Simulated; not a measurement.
C10H10CoI2N2⁻, that is CoI2(py)2 with one electron more. Total charge -1; triplet. Geometry r2SCAN-D4/def2-SVP, that of the neutral doublet; atoms count from 1.

```tsv
atom	x (Å)	y (Å)	z (Å)
Co1	-0.088	0.296	-1.842
I2	2.018	1.315	-2.833
I3	-2.293	-0.420	-2.874
N4	-0.541	1.568	-0.367
C5	0.390	1.792	0.581
C6	0.191	2.690	1.626
C7	-1.016	3.391	1.694
C8	-1.978	3.160	0.709
C9	-1.706	2.242	-0.304
H10	1.328	1.236	0.474
H11	0.978	2.837	2.369
H12	-1.201	4.107	2.499
H13	-2.937	3.684	0.715
H14	-2.429	2.019	-1.094
N15	0.495	-1.350	-0.860
C16	-0.339	-1.864	0.066
C17	-0.068	-3.054	0.734
C18	1.109	-3.745	0.433
C19	1.970	-3.212	-0.529
C20	1.629	-2.014	-1.154
H21	-1.257	-1.298	0.252
H22	-0.776	-3.431	1.477
H23	1.348	-4.685	0.937
H24	2.901	-3.715	-0.801
H25	2.272	-1.548	-1.908
```

In the def2 sets I takes a core potential; there is no spin–orbit coupling. Single mean-field runs in def2-TZVP are fitted with def2-universal-jkfit. The charge -1 triplet is spin-contaminated (final ⟨S²⟩ up to 2.20, 2.00 for a pure state).

(1) Estimate the Mulliken populations from the PBE0/def2-TZVP orbitals of the program.

(2) Where does the spin sit?

(3) And the Mayer bond orders between heavy atoms (over 0.3)?

Results:

(1) 
```
atom  charge (e)  spin (α − β)  d electrons
 Co1        0.20          2.18         7.76
  I2       -0.67          0.03            –
  I3       -0.67          0.03            –
  N4       -0.06          0.01            –
  C5       -0.05         -0.06            –
  C6       -0.09          0.04            –
  C7       -0.15         -0.10            –
  C8       -0.10          0.04            –
  C9       -0.08         -0.06            –
 H10        0.14          0.01            –
 H11        0.10          0.00            –
 H12        0.10          0.01            –
 H13        0.11          0.00            –
 H14        0.15          0.01            –
 N15       -0.07          0.01            –
 C16       -0.04         -0.06            –
 C17       -0.09          0.04            –
 C18       -0.15         -0.10            –
 C19       -0.10          0.04            –
 C20       -0.08         -0.06            –
 H21        0.14          0.01            –
 H22        0.10          0.00            –
 H23        0.10          0.01            –
 H24        0.11          0.00            –
 H25        0.15          0.01            –
```
Mulliken values depend strongly on the basis.

(2) Summed by element: Co 2.18, I 0.06, N 0.02, C -0.30, H 0.04, of 2 unpaired in all. Largest on single atoms: Co1 2.18, C7 -0.10, C18 -0.10.

(3) Co1–I2 0.62 (2.54 Å); Co1–I3 0.62 (2.54 Å); Co1–N4 0.52 (2.00 Å); Co1–N15 0.51 (2.00 Å); N4–C5 1.34 (1.35 Å); N4–C9 1.40 (1.35 Å); C5–C6 1.44 (1.39 Å); C6–C7 1.40 (1.40 Å); C7–C8 1.41 (1.40 Å); C8–C9 1.44 (1.39 Å); N15–C16 1.34 (1.35 Å); N15–C20 1.40 (1.35 Å); C16–C17 1.44 (1.39 Å); C17–C18 1.40 (1.40 Å); C18–C19 1.41 (1.40 Å); C19–C20 1.44 (1.39 Å).
